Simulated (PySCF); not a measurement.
B(H)3(PH3) cation (BH6P), SMILES B.P (of its parts, which are bonded in the computed structure), charge +1, multiplicity 2. Atoms are numbered in the order given.

```xyz
8

B     -1.3277    -0.0855     0.0000
H     -1.7402    -0.3123     1.1152
H     -2.2149     0.8142     0.0000
H     -1.7402    -0.3123    -1.1152
P      0.5944     0.0138     0.0000
H      1.1369     0.6525     1.1222
H      1.1369     0.6525    -1.1222
H      1.1444    -1.2745     0.0000
```
Charge +1, spin multiplicity 2.

Geometry: B3LYP-D3(BJ)/def2-TZVP. A frequency run showed that this geometry is not a minimum. The multiplicity is an assumed one; other spin states were not compared. The isomer is the one that the SMILES or the coordinates give; other isomers of the formula were not compared.

These are B3LYP/pcH-1 (PySCF) values and carry that method's errors.

Unrestricted Kohn–Sham, ⟨S²⟩ = 0.754. Hyperfine tensors hold the contact and dipolar terms, without spin-orbit corrections.

Computed hyperfine couplings:
```csv
nucleus,A(iso) (MHz),A(iso) (G),dipolar principal values (MHz)
11B no. 1,8.2,2.9,"-30.4, -30.1, 60.5"
1H no. 2,238.8,85.2,"-18.6, -10.0, 28.6"
1H no. 3,682.1,243.4,"-16.7, -13.7, 30.4"
1H no. 4,238.8,85.2,"-18.6, -10.0, 28.6"
31P no. 5,59.4,21.2,"-12.1, -9.9, 22.0"
1H no. 6,26.4,9.4,"-2.7, -1.1, 3.8"
1H no. 7,26.4,9.4,"-2.7, -1.1, 3.8"
1H no. 8,16.2,5.8,"-2.6, -2.4, 5.0"
```

Task: And the g tensor (effective nuclear charges for spin-orbit coupling, GIAO)? (Estimate from the structure and the level; the computed values follow.)

Result: principal values 2.0025, 2.0025, 2.0026; isotropic 2.0025.
